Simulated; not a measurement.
Bk III, 95 electrons, occupied as [Rn] 5f9.

Method: Dirac Kohn-Sham, Slater X-alpha with alpha = 0.667, spin-unpolarised, spherical densities, finite nucleus; open shells fill j = l - 1/2 first; Fermi nuclear charge, rms radius 5.82 fm (estimated from 0.836 A^(1/3) + 0.57 fm); computed with a radial shooting solver on a logarithmic mesh with Libxc functionals.

Energy parts (eV):
total: -875462.79
kinetic: 1103708.68
electron-nucleus: -2288509.59
Hartree: 323008.53
exchange: -13670.41

Orbitals (lengths in bohr, moments of r in powers of bohr):
| orbital | occ. | eigenvalue (eV) | <r^4> | <1/r> |
|---|---|---|---|---|
| 1s1/2 | 2 | -131615.1 | 1.477e-07 | 134.9 |
| 2s1/2 | 2 | -25099.06 | 0.00001947 | 34.55 |
| 2p1/2 | 2 | -24287.12 | 0.00001090 | 34.59 |
| 2p3/2 | 4 | -19296.27 | 0.00002261 | 24.23 |
| 3s1/2 | 2 | -6449.723 | 0.0006911 | 12.49 |
| 3p1/2 | 2 | -6070.618 | 0.0005781 | 12.42 |
| 3p3/2 | 4 | -4904.935 | 0.0009820 | 9.673 |
| 3d3/2 | 4 | -4300.522 | 0.0006124 | 9.580 |
| 3d5/2 | 6 | -4071.255 | 0.0007102 | 9.057 |
| 4s1/2 | 2 | -1699.952 | 0.01366 | 5.365 |
| 4p1/2 | 2 | -1524.751 | 0.01368 | 5.262 |
| 4p3/2 | 4 | -1212.547 | 0.02199 | 4.315 |
| 4d3/2 | 4 | -933.0187 | 0.02233 | 4.143 |
| 4d5/2 | 6 | -876.6903 | 0.02535 | 3.958 |
| 4f5/2 | 6 | -508.1116 | 0.02465 | 3.712 |
| 4f7/2 | 8 | -492.7849 | 0.02619 | 3.643 |
| 5s1/2 | 2 | -394.8060 | 0.2298 | 2.424 |
| 5p1/2 | 2 | -323.6051 | 0.2684 | 2.314 |
| 5p3/2 | 4 | -244.6121 | 0.4384 | 1.953 |
| 5d3/2 | 4 | -139.9297 | 0.7015 | 1.732 |
| 5d5/2 | 6 | -128.1945 | 0.8122 | 1.659 |
| 5f5/2 | 6 | -16.7549 | 7.869 | 1.111 |
| 5f7/2 | 3 | -15.3016 | 9.575 | 1.074 |
| 6s1/2 | 2 | -66.7096 | 5.734 | 1.007 |
| 6p1/2 | 2 | -45.8788 | 9.402 | 0.8898 |
| 6p3/2 | 4 | -33.7081 | 18.42 | 0.7333 |

The highest occupied level is 5f7/2 at -15.302 eV. For comparison, the ionisation energy in NIST's Atomic Spectra Database is 21.6 eV (semi-empirical). In exact Kohn-Sham theory the highest level is minus the ionisation energy, but local and semilocal functionals leave it too shallow, through self-interaction and a potential that decays too fast; potentials with the right tail come closer. Summed over all electrons, <r^2> = 55.26 bohr^2, which gives a Langevin (diamagnetic) susceptibility term of -43.8 x 10^-6 cm^3/mol. The electron density at the nucleus is 9.41e+06 e/bohr^3.

Beside tabulated values, note that spin-unpolarised runs miss the spin-polarisation part of the exchange energy of open shells.

The run behind this took 0.18 s of wall time on one thread (processor not recorded).
